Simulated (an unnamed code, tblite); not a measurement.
Species of one formula, C6H10MnO6 (sextet), each relaxed with r2SCAN-D4/def2-SVP in the unnamed code.

The xTB rows come from tblite. Correlated methods freeze 17 core orbitals; core or outer-core shells of Mn are correlated, in sets that lack core-valence functions. Single mean-field runs in def2-TZVP are fitted with def2-universal-jkfit.

Run but left out: HF/STO-3G (A: ⟨S²⟩ 9.09, where a pure state has 8.75).

Other spin states weren't relaxed.

A: trans-Mn(H2O)2(malonaldehydate)2 (C₆H₁₀MnO₆)

Cartesian coordinates in Å:
```
C 2.5739 0.9273 1.2904
C 3.1015 1.6322 0.2019
C 2.4584 1.7518 -1.0501
C -2.5080 -0.6744 -1.8638
C -3.1117 -1.4058 -0.8170
C -2.5440 -1.5728 0.4518
Mn -0.0059 0.1169 -0.3146
O -0.9604 1.5852 1.1425
O 0.9779 -1.9343 -0.1911
O 1.4686 0.2995 1.3380
O 1.3481 1.2661 -1.3840
O -1.4036 -0.0747 -1.8338
O -1.4317 -1.1133 0.8638
H -0.2013 1.5805 1.7510
H -1.5525 0.9173 1.5300
H 0.2370 -2.3385 0.2927
H 1.5839 -1.6703 0.5231
H 3.1920 0.9159 2.2171
H 4.0715 2.1195 0.3278
H 2.9971 2.3422 -1.8255
H -3.0755 -0.6251 -2.8207
H -4.0822 -1.8699 -1.0100
H -3.1330 -2.1753 1.1805
```

B: C6H10MnO6 (relaxed from a model of cis-Mn(H2O)2(malonaldehydate)2, whose bonding it doesn't keep)

```xyz
23

C    -2.313    0.440    1.308
C    -1.922    0.422    2.652
C    -0.631    0.058    3.092
C     1.302    0.567   -2.594
C     2.304    1.451   -2.172
C     2.603    1.710   -0.820
Mn    0.500   -0.138    0.289
O    -1.503   -1.885   -1.593
O     0.404   -2.286    0.124
O    -1.585    0.191    0.295
O     0.353   -0.262    2.373
O     0.529   -0.114   -1.852
O     2.040    1.210    0.193
H    -0.863   -1.342   -2.101
H    -1.930   -1.190   -1.054
H    -0.361   -2.359   -0.534
H     0.108   -2.722    0.935
H    -3.376    0.689    1.101
H    -2.672    0.667    3.409
H    -0.470    0.042    4.194
H     1.170    0.448   -3.690
H     2.889    1.968   -2.936
H     3.424    2.433   -0.621
```

Estimate which lies lowest at each level, and how far above it the others are (eV).


| level | A | B |
| --- | --- | --- |
| GFN1-xTB | 0.26 | 0.00 |
| GFN2-xTB | 0.09 | 0.00 |
| HF/def2-TZVP | 0.12 | 0.00 |
| PBE-D4/def2-SVP | 0.37 | 0.00 |
| PBE-D4/def2-TZVP | 0.35 | 0.00 |
| r2SCAN-D4/def2-TZVP | 0.28 | 0.00 |
| B97M-V/def2-TZVP | 0.24 | 0.00 |
| PBE0-D4/def2-SVP | 0.30 | 0.00 |
| PBE0-D4/def2-TZVP | 0.28 | 0.00 |
| RPA@PBE/def2-TZVP | 0.22 | 0.00 |
| MP2/def2-TZVP | 0.23 | 0.00 |
Point groups (tolerance 0.1 Å): A C2v, B not assigned.

Cost (inputs of 23 atoms; wall time on AMD EPYC 7R13, plus one NVIDIA H100 GPU), for example: MP2/def2-TZVP single point in the unnamed code (2 runs), 9.5 to 11 s each on one NVIDIA H100 GPU, with 2 threads; r2SCAN-D4/def2-TZVP single point in the unnamed code (2 runs), 11 to 13 s each on one NVIDIA H100 GPU, with 2 threads; B97M-V/def2-TZVP single point in the unnamed code (2 runs), 15 s each on one NVIDIA H100 GPU, with 2 threads. The hosts and some GPUs were shared, and the unnamed code was a development build.
